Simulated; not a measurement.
# Isomers of CH4BClSe

2 of its isomers, all singlets with charge 0: A = `CB(Cl)[SeH]`; B = `C[Se]BCl`.

Shapes, held fixed at every level: PBE0-D4/def2-TZVP. Flexible molecules stand in one conformer, not always the lowest. Programs: an electronic-structure code.

A:

```xyz
8

C     0.0223    0.9260   -0.0121
B     0.5131   -0.5485   -0.0868
Cl    2.2223   -0.8823   -0.3575
Se   -0.6028   -2.1130    0.0971
H     0.5455    1.4444    0.7987
H     0.2973    1.4526   -0.9320
H    -1.0511    1.0336    0.1434
H    -1.8545   -1.3698    0.2933
```

B:

```xyz
8

C    -0.0505    1.3504    0.1914
Se    1.2307   -0.1207    0.2326
B     0.0850   -1.5669   -0.2346
Cl    0.7361   -3.1830   -0.3489
H     0.2781    2.0779   -0.5475
H    -1.0298    0.9597   -0.0752
H    -0.0850    1.8101    1.1768
H    -1.0724   -1.3845   -0.4504
```

Electronic energies in kJ/mol, without zero-point or thermal terms.

```tsv
level	kind	B − A
PBE-D4/def2-TZVPP	GGA	+50.2
wB97M-V/def2-TZVPP	range-separated hybrid	+54.2
wB97X-V/def2-TZVPP	range-separated hybrid	+52.5
MP2/def2-SVP	perturbation theory	+61.6
MP2/def2-TZVPP	perturbation theory	+49.7
CCSD(T)/def2-SVP	coupled cluster or CI	+60.7
CCSD(T)/def2-TZVPP	coupled cluster or CI	+49.5
```

The highest level, CCSD(T)/def2-TZVPP, puts A lowest of these. All levels agree on that. The B − A difference spans +49.5 to +61.6 kJ/mol over the levels. Relativity is left out for Se unless named. Correlated rows may include outer-core shells of Se, which these sets cover unevenly.

Timing: 12 timed runs behind this (inputs of 8 atoms) took 1.9 to 99 s of wall time each (median 7.5 s), on 4 threads of Arm Neoverse V1. Of these: PBE-D4/def2-TZVPP single point (2 runs), 1.9 to 2 s each; PBE0-D4/def2-TZVP vibrational analysis (2 runs), 91 to 99 s each. Each time covers all that its run computed. The hosts were shared with other jobs. The program was a development build.
